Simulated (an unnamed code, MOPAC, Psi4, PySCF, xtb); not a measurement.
Complex: HF (SMILES F) (first 2 atoms) with C3H6O (SMILES CC(C)=O); geometry from B3LYP-D3(BJ)/def2-TZVP, rigid monomers moved along the line of their centres of mass till H2···O6 is 2.91 Å.
(charge 0, multiplicity 1):
```xyz
12

F      0.54772    -0.26638     0.36995
H     -0.02770    -0.29931     1.12957
C      1.07044     0.06318     4.83782
C     -0.41384    -0.17970     4.86508
C     -1.07797    -0.25094     6.21239
O     -1.06805    -0.31249     3.84520
H      1.26167     1.09286     5.15409
H      1.57692    -0.58632     5.55441
H      1.47238    -0.08330     3.83842
H     -2.15933    -0.26819     6.10266
H     -0.75043    -1.16071     6.72339
H     -0.77169     0.59033     6.83747
```

| level | interaction energy (kJ/mol) |
|---|---|
| PM3 | -6.9 |
| PM7 | -10.2 |
| GFN1-xTB | -12.5 |
| GFN2-xTB | -15.9 |
| HF/aug-cc-pVDZ | -16.5 |
| r2SCAN/def2-TZVPPD | -16.0 |
| r2SCAN-D3(BJ)/def2-TZVPPD | -16.6 |
| B3LYP/6-31G* | -14.2 |
| B3LYP/6-31G* (no counterpoise) | -17.8 |
| B3LYP/def2-TZVPPD | -14.9 |
| B3LYP-D3(BJ)/def2-TZVPPD | -16.7 |
| PBE0/def2-TZVPPD | -15.8 |
| PBE0-D3(BJ)/def2-TZVPPD | -16.9 |
| wB97X-V/def2-TZVPPD | -16.6 |
| MP2/6-31G* | -14.5 |
| MP2/6-31G* (no counterpoise) | -18.1 |
| MP2/aug-cc-pVDZ | -15.5 |
| CCSD/aug-cc-pVDZ | -15.6 |
| CCSD(T)/aug-cc-pVDZ | -15.6 |
| SAPT0/jun-cc-pV(D+d)Z | -18.2 |

The rows run from -18.2 (SAPT0/jun-cc-pV(D+d)Z) to -6.9 kJ/mol (PM3). In aug-cc-pVDZ the value moves HF -16.5, MP2 -15.5, CCSD -15.6, CCSD(T) -15.6, a shift of 0.9 from HF to CCSD(T). The dispersion term adds -0.6 in r2SCAN-D3(BJ), -1.7 in B3LYP-D3(BJ), -1.2 in PBE0-D3(BJ). The 4 functionals in def2-TZVPPD without D3 or D4 span 1.7, from wB97X-V to B3LYP.

Counterpoise-corrected where a basis set is named; no monomer relaxation. Rows marked so take none.

Cores are frozen in the correlated methods. Rows in 6-31G* carry no dispersion term and start afresh at each structure (6-31G* with six Cartesian d functions). MP2/6-31G* freezes PySCF's default core. The state that PM3, PM7 reach isn't checked; PM7 holds dispersion and hydrogen-bond terms.

Codes used: unnamed code (Gaussian basis) for Hartree–Fock, density functionals and correlated methods; MOPAC for PM3, PM7 (differences of heats of formation); Psi4 for SAPT; PySCF for 6-31G* rows, the dispersion terms; xtb for the GFN methods. Each number belongs to the level named beside it.

The unnamed code is a quantum-chemistry and plane-wave program.
